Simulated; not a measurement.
Name a neutral molecule of C, O and H with size of the dipole moment (ωB97M-V/def2-TZVPP) between 4.55 and 4.85 D and size of the dipole moment (PBE/def2-TZVPP) between 4.30 and 4.60 D (PBE0-D4/def2-TZVP geometry).

`CC1=CC(=O)OC1=O` (4.74 D, 4.51 D); `O=c1occo1` (4.64 D, 4.40 D). Other molecules can fit too; these were computed, each in one conformer that needn't be the lowest.

Wall times of runs on species here: PBE0-D4/def2-TZVP vibrational analysis (2 runs), 84 s to 1.7 min each. They ran on 2 to 4 threads of AMD EPYC 7R13 or Arm Neoverse V2, plus one NVIDIA H100 GPU for one of the runs. Shared hosts and GPUs; development build.
